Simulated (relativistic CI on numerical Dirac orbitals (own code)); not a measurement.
# Inner-shell lines of Tm L

These numbers are calculated, not measured: Dirac-Coulomb-Breit CI, KLI orbitals optimised for each configuration, model QED, valence Slater integrals scaled by 0.9 (own radial code, finite nucleus).

Configuration list (outside the closed core 2s2 2p6 3s2 3p6): 1s²3d², 1s3d²4p. Levels of other configurations are missing.

The table holds the strongest lines. The upper levels have an inner-shell vacancy. Auger decay, open to those above the ionisation limit, is not computed, and radiative decays to configurations outside the model are missing too. Absolute energies can be off by a few tenths of a per cent, and at this charge the scaling can make term splittings too narrow, so close lines can change order. LS names give the leading component, which can be well under half, for lower levels too. Brackets number the levels in order of energy.

| λ (Å) | Upper | Lower | A (s⁻¹) | gA (s⁻¹) |
| --- | --- | --- | --- | --- |
| 0.20643 | 1s3d²4p ³G°3 [10] | 1s²3d² ³F2 [1] | 5.93e+14 | 4.15e+15 |
| 0.206414 | 1s3d²4p ³G°5 [22] | 1s²3d² ¹G4 [5] | 5.66e+14 | 6.23e+15 |
| 0.206413 | 1s3d²4p ⁵G°4 [16] | 1s²3d² ³F3 [3] | 5.75e+14 | 5.17e+15 |
| 0.206404 | 1s3d²4p ³F°4 [26] | 1s²3d² ¹G4 [5] | 5.38e+14 | 4.84e+15 |
| 0.206395 | 1s3d²4p ³G°5 [43] | 1s²3d² ³F4 [7] | 5.69e+14 | 6.26e+15 |
| 0.206088 | 1s3d²4p ³F°2 [38] | 1s²3d² ³F2 [1] | 1.03e+15 | 5.14e+15 |
| 0.206084 | 1s3d²4p ³G°3 [39] | 1s²3d² ³F2 [1] | 1.15e+15 | 8.06e+15 |
| 0.206082 | 1s3d²4p ³D°3 [68] | 1s²3d² ³P2 [4] | 8.96e+14 | 6.28e+15 |
| 0.206078 | 1s3d²4p ³D°2 [76] | 1s²3d² ³P1 [6] | 1.07e+15 | 5.34e+15 |
| 0.206078 | 1s3d²4p ³G°4 [57] | 1s²3d² ³F3 [3] | 1.09e+15 | 9.84e+15 |
| 0.206078 | 1s3d²4p ¹G°4 [73] | 1s²3d² ¹G4 [5] | 9.69e+14 | 8.72e+15 |
| 0.206078 | 1s3d²4p ³F°3 [58] | 1s²3d² ³F3 [3] | 1.11e+15 | 7.78e+15 |
| 0.206077 | 1s3d²4p ³D°2 [59] | 1s²3d² ³F3 [3] | 1.20e+15 | 6.01e+15 |
| 0.206073 | 1s3d²4p ¹H°5 [75] | 1s²3d² ¹G4 [5] | 1.16e+15 | 1.28e+16 |
| 0.206068 | 1s3d²4p ³F°4 [86] | 1s²3d² ³F4 [7] | 1.20e+15 | 1.08e+16 |
| 0.206067 | 1s3d²4p ¹F°3 [78] | 1s²3d² ¹G4 [5] | 1.02e+15 | 7.16e+15 |
| 0.206066 | 1s3d²4p ³G°5 [87] | 1s²3d² ³F4 [7] | 1.19e+15 | 1.31e+16 |
| 0.206065 | 1s3d²4p ³D°3 [95] | 1s²3d² ³P2 [8] | 9.26e+14 | 6.48e+15 |
| 0.206062 | 1s3d²4p ³D°3 [89] | 1s²3d² ³F4 [7] | 8.82e+14 | 6.17e+15 |
| 0.206058 | 1s3d²4p ¹D°2 [97] | 1s²3d² ³P2 [8] | 1.13e+15 | 5.67e+15 |

Cost: the run behind this took 0.16 s of wall time on one thread (processor not recorded).
